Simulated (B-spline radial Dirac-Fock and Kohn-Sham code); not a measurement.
# Two-hole binding energies of Ac⁴⁹⁺

System: the Ac⁴⁹⁺ ion, configuration [Kr] 4d4.

Method: Dirac-Fock energy differences between relaxed states, corrected for Breit and QED terms. Computed with a radial finite-basis atomic code. U is the two-hole binding energy less the two single-hole energies, the effective repulsion of the holes after relaxation. Each two-hole energy is an average over J within one jj subconfiguration.

```csv
holes,E(a) (eV),E(b) (eV),E(ab) (eV),U (eV)
1s⁻²,109261.1,109261.1,220492.8,1970.6
1s⁻¹ 2p3/2⁻¹,109261.1,18374.0,128130.3,495.3
1s⁻¹ 3p1/2⁻¹,109261.1,7089.9,116590.2,239.2
1s⁻¹ 3p3/2⁻¹,109261.1,6327.6,115789.9,201.2
1s⁻¹ 3d5/2⁻¹,109261.1,5642.8,115093.4,189.5
2s⁻¹ 2p1/2⁻¹,22355.8,21588.6,44300.8,356.4
2p1/2⁻²,21588.6,21588.6,?,?
2s⁻¹ 3d5/2⁻¹,22355.8,5642.8,28184.2,185.6
2p1/2⁻¹ 3p3/2⁻¹,21588.6,6327.6,28097.8,181.6
2p1/2⁻¹ 3d5/2⁻¹,21588.6,5642.8,27421.1,189.7
2p3/2⁻¹ 3d3/2⁻¹,18374.0,5798.5,24366.9,194.5
3p1/2⁻¹ 3p3/2⁻¹,7089.9,6327.6,13555.8,138.2
3p3/2⁻²,6327.6,6327.6,12789.7,134.4
3d3/2⁻¹ 3d5/2⁻¹,5798.5,5642.8,11595.2,153.9
```

Question: Give the missing two-hole energy and U.

Answer: E(ab) = 43641.4 eV and U = 464.3 eV.
